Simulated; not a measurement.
Results of a calculation; reference values are marked as such.
Exchange energies: the exact (Fock) value of the Kohn-Sham orbitals and density-functional approximations, in hartree. Species: Rg [Rn] 5f14 6d10 7s1; Og [Rn] 5f14 6d10 7s2 7p6. Code: a radial shooting solver on a logarithmic mesh with Libxc functionals. Model: non-relativistic Kohn-Sham, PBE, spin-polarised, spherical densities, point nucleus. Every spin shell is full or empty, so the densities are truly spherical. Functionals are evaluated on that one density, not self-consistently.

functional,Rg,Og
exact,-586.915,-645.760
LDA,-567.58,-624.95
revPBE,-585.22,-643.83
RPBE,-585.37,-643.98
PW86,-583.87,-642.27
OPTX,-600.07,-660.53
WC,-583.60,-642.14
AM05,-568.41,-625.82
G96,-589.57,-648.64
EV93,-583.31,-641.66
revTPSS,-581.65,-639.95
r2SCAN,-585.33,-643.82
MVS,-586.95,-645.62

Run times: two timed runs behind this needed 0.37 s of wall time each, on one thread of AMD EPYC 7R43. The hosts were shared with other jobs, which can slow a run.
